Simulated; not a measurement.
## Strength of the C–H bond: Si(CH3)F3 → Si(CH2)F3 + H

Species: Si(CH3)F3 (methyltrifluorosilane), singlet; Si(CH2)F3, doublet; H atom, doublet. 

Shapes, held fixed at every level: PBE0-D4/def2-TZVP. Programs: an electronic-structure code. Electronic energies: no zero-point or thermal term.

```
               level                   kind  ΔE (kJ/mol)  less CCSD(T)/CBS estimate
         HF/def2-SVP           Hartree–Fock       +347.1                     -115.2
   PBE-D4/def2-TZVPP                    GGA       +450.7                      -11.6
r2SCAN-D4/def2-TZVPP               meta-GGA       +442.0                      -20.3
 BHLYP-D4/def2-TZVPP          global hybrid       +445.8                      -16.5
   B2PLYP/def2-TZVPP          double hybrid       +452.9                       -9.4
      MP2/def2-TZVPP    perturbation theory       +454.2                       -8.1
     CCSD/def2-TZVPP  coupled cluster or CI       +450.4                      -11.9
CCSD(T)/CBS estimate  coupled cluster or CI       +462.3                        0.0
```

The highest level, CCSD(T)/CBS estimate, gives ΔE = +462.3 kJ/mol; the levels span +347.1 to +462.3. The column of differences is taken from that level and isn't an error. Hartree–Fock misses the correlation of the pair that is broken and comes out low. No measured value is set beside it here. Open shells run unrestricted unless RO is named. The CBS estimate extrapolates MP2 from def2-TZVPP and def2-QZVPP and adds CCSD(T) − MP2 in the triple-zeta set, cores frozen.

Run times: 20 of the runs behind this (inputs of 5 to 11 atoms) took 1.6 s to 7 min of wall time each (median 3.9 s), on 2 to 4 threads of Arm Neoverse V1 or Intel Xeon Platinum 8488C (where recorded). Of these: PBE-D4/def2-TZVPP single point (3 runs, 7 to 11 atoms), 1.6 to 2.6 s each; CCSD(T)/def2-TZVPP single point (4 runs, 5 to 11 atoms), 39 s to 7 min each. Each time covers all that its run computed. Some hosts were shared, and the program was a development build.
